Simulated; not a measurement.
Results of a calculation; reference values are marked as such.
Species: Mt I. Configuration: [Rn] 5f14 6d7 7s2 (a chosen configuration; the ground configuration is not known).

Level of theory: scalar-relativistic Kohn-Sham, exchange-only B88, spin-unpolarised, spherical densities, finite nucleus; Fermi nuclear charge, rms radius 6.02 fm (estimated from 0.836 A^(1/3) + 0.57 fm) (a radial shooting solver on a logarithmic mesh with Libxc functionals).

Energy parts (Ry):
part                    energy
total              -87169.6391
kinetic            112761.6594
electron-nucleus  -229986.4951
Hartree             31341.2680
exchange            -1286.0714

Orbitals (lengths in bohr, moments of r in powers of bohr; r(max) is where P^2 peaks):
[
 {"orbital": "1s", "occ.": "2", "eigenvalue (Ry)": "-13118.18", "<r^4>": "7.404e-08", "r(max)": "0.005670"},
 {"orbital": "2s", "occ.": "2", "eigenvalue (Ry)": "-2634.562", "<r^4>": "9.186e-06", "r(max)": "0.03618"},
 {"orbital": "2p", "occ.": "6", "eigenvalue (Ry)": "-2017.996", "<r^4>": "0.00001057", "r(max)": "0.03305"},
 {"orbital": "3s", "occ.": "2", "eigenvalue (Ry)": "-700.2110", "<r^4>": "0.0003256", "r(max)": "0.1043"},
 {"orbital": "3p", "occ.": "6", "eigenvalue (Ry)": "-534.9991", "<r^4>": "0.0004639", "r(max)": "0.1119"},
 {"orbital": "3d", "occ.": "10", "eigenvalue (Ry)": "-428.6183", "<r^4>": "0.0003715", "r(max)": "0.09254"},
 {"orbital": "4s", "occ.": "2", "eigenvalue (Ry)": "-196.3807", "<r^4>": "0.006119", "r(max)": "0.2311"},
 {"orbital": "4p", "occ.": "6", "eigenvalue (Ry)": "-142.8546", "<r^4>": "0.009644", "r(max)": "0.2564"},
 {"orbital": "4d", "occ.": "10", "eigenvalue (Ry)": "-102.3462", "<r^4>": "0.01174", "r(max)": "0.2590"},
 {"orbital": "4f", "occ.": "14", "eigenvalue (Ry)": "-63.86507", "<r^4>": "0.01092", "r(max)": "0.2189"},
 {"orbital": "5s", "occ.": "2", "eigenvalue (Ry)": "-49.09540", "<r^4>": "0.09090", "r(max)": "0.4624"},
 {"orbital": "5p", "occ.": "6", "eigenvalue (Ry)": "-31.43753", "<r^4>": "0.1633", "r(max)": "0.5265"},
 {"orbital": "5d", "occ.": "10", "eigenvalue (Ry)": "-16.90813", "<r^4>": "0.2885", "r(max)": "0.5807"},
 {"orbital": "6s", "occ.": "2", "eigenvalue (Ry)": "-8.15720", "<r^4>": "1.748", "r(max)": "0.9313"},
 {"orbital": "6p", "occ.": "6", "eigenvalue (Ry)": "-3.64598", "<r^4>": "4.680", "r(max)": "1.133"},
 {"orbital": "5f", "occ.": "14", "eigenvalue (Ry)": "-3.59081", "<r^4>": "0.8689", "r(max)": "0.6542"},
 {"orbital": "7s", "occ.": "2", "eigenvalue (Ry)": "-0.53394", "<r^4>": "116.3", "r(max)": "2.280"},
 {"orbital": "6d", "occ.": "7", "eigenvalue (Ry)": "-0.36475", "<r^4>": "46.28", "r(max)": "1.538"}
]

The highest occupied level is 6d at -4.963 eV. Summed over all electrons, <r^2> = 83.26 bohr^2, which gives a Langevin (diamagnetic) susceptibility term of -65.9 x 10^-6 cm^3/mol. The electron density at the nucleus is 3.076e+07 e/bohr^3 (large components only).

Run time: the calculation behind this took 0.26 s on one thread (processor not recorded).
